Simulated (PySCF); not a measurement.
C3H8AsB.
SMILES: `[BH3-][AsH2+]CC#C`

Torsions of this conformer, `[BH3-:1][AsH2+:2][CH2:3][C:4]#[CH:5]`: B1–As2–C3–C4 180°.

The closed-shell ground state was solved at several levels (PySCF, density fitting, gas phase). The structure is a single GFN2-xTB conformer in the gas phase; no vibrational or solvent corrections. Relativistic effects, spin–orbit coupling among them, are left out although an element past zinc is present.

| level | basis functions | HOMO (eV) | LUMO (eV) | gap (eV) | dipole (D) |
| --- | --- | --- | --- | --- | --- |
| PBE0/pcSseg-1 | 149 | -8.02 | -0.20 | 7.82 | 3.86 |
| CAM-B3LYP/def2-SVPD | 182 | -9.30 | 0.62 | 9.92 | 3.81 |

Task: What might B3LYP/pcJ-1 (pcSseg-1 on As) (229 basis functions) give for the same quantities?

Result: HOMO -7.77 eV, LUMO -0.40 eV, gap 7.37 eV, dipole 3.82 D.

Task: Over all these levels, which gives the widest orbital gap and which the narrowest?

Result: CAM-B3LYP/def2-SVPD (range-separated hybrid) has the widest, 9.92 eV, and B3LYP/pcJ-1 (pcSseg-1 on As) (global hybrid, 20 % exact exchange) the narrowest, 7.37 eV. Functional and basis both differ between the two, so the spread mixes both effects.

Task: How far do the dipole and the HOMO energy spread over the levels?

Result: The dipole runs from 3.81 to 3.86 D (mean 3.83 D) and the HOMO from -9.30 to -7.77 eV.

Cost: 3 timed runs behind this (inputs of 13 atoms) took 29 to 78 s of wall time each, on one thread of Arm Neoverse N1. For example: PBE0/pcSseg-1 NMR shielding, 29 s; TDDFT CAM-B3LYP/def2-SVPD, 52 s. This isn't a like-for-like benchmark. The hosts were shared, so the times are rough.
